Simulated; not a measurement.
`[CH3][Hf]([NH2])([NH2])[NH2]` + `[SiH3][O][Mg][N]([SiH3])[SiH3]` → `[CH3][Hf]([NH2])([NH2])[O][SiH3]` + `[NH2][Mg][N]([SiH3])[SiH3]`  (redistribution)

Gas-phase electronic energies from the program, PBE0-D4/def2-TZVP geometries. CCSD(T)/CBS is the MP2 limit (def2-TZVPP, def2-QZVPP) plus CCSD(T) − MP2 in def2-TZVPP, frozen cores. Elements past krypton have def2 core potentials. For Hf, Mg outer-core shells are correlated without core-valence functions, which leaves a few kJ/mol of doubt a bond. One conformer a species, not always the lowest.

```tsv
species	CCSD(T)/CBS(def2) energy (Eh)
`[CH3][Hf]([NH2])([NH2])[NH2]`	-255.59749
`[SiH3][O][Mg][N]([SiH3])[SiH3]`	-1202.58589
`[CH3][Hf]([NH2])([NH2])[O][SiH3]`	-565.81813
`[NH2][Mg][N]([SiH3])[SiH3]`	-892.36473
```

Work out ΔE.

ΔE = (-565.81813) + (-892.36473) − (-255.59749) − (-1202.58589) = 0.00052 Eh = +1.4 kJ/mol.

Largest T1 diagnostic among the species: 0.014.

Leaving LDA and LC-ωPBE aside and taking each functional with its dispersion term where it has one, the values, not all of them listed here, spread over 4.3 kJ/mol, from BLYP-D4 to r2SCAN0-D4. At CCSD(T), def2-SVP lies −4.6 kJ/mol from the extrapolated value and def2-TZVPP −8.1 kJ/mol.

Wall-clock times of runs on species here: PBE0-D4/def2-TZVP vibrational analysis (4 runs), 2 to 4.4 min each. They ran on 2 to 4 threads of AMD EPYC 7R13 or Arm Neoverse V2 (where recorded), plus one NVIDIA H100 GPU for 3 of the runs. Some shared hosts and GPUs; development build.
